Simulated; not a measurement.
Values are calculated unless marked as measured or tabulated.
Species: Pu LXVII. Configuration: [Ar] 3d10.

Code: a radial shooting solver on a logarithmic mesh with Libxc functionals. Model: Dirac Kohn-Sham, PBE, spin-unpolarised, spherical densities, point nucleus.

Energy parts (eV):
part                       energy
total                  -700081.41
kinetic                 889701.17
electron-nucleus      -1683688.63
Hartree                 102932.79
exchange-correlation     -9026.75

Orbitals (lengths in bohr, moments of r in powers of bohr; <r^-3> diverges for s and p1/2):
orbital  occ.  eigenvalue (eV)  <1/r>  <r^-3>  small-component weight
1s1/2       2        -126472.7  128.1       -                1.34e-01
2s1/2       2        -27245.55  32.60       -                3.19e-02
2p1/2       2        -26458.84  32.45       -                3.20e-02
2p3/2       4        -22165.72  23.44   38500                2.69e-02
3s1/2       2        -9853.424  12.09       -                1.14e-02
3p1/2       2        -9510.700  11.97       -                1.14e-02
3p3/2       4        -8465.834  9.582   10210                9.94e-03
3d3/2       4        -7954.936  9.453    1829                9.75e-03
3d5/2       6        -7740.990  8.984    1393                9.40e-03

The highest occupied level is 3d5/2 at -7741.0 eV. For comparison, the ionisation energy in NIST's Atomic Spectra Database is 7830 eV (theoretical). In exact Kohn-Sham theory the highest level is minus the ionisation energy; the functional's error, spin-orbit coupling or QED terms that a run lacks, the filling of open shells and the uncertainty of a tabulated value can all part the two.

The calculation behind this took 0.1 s of wall time on one thread (processor not recorded).
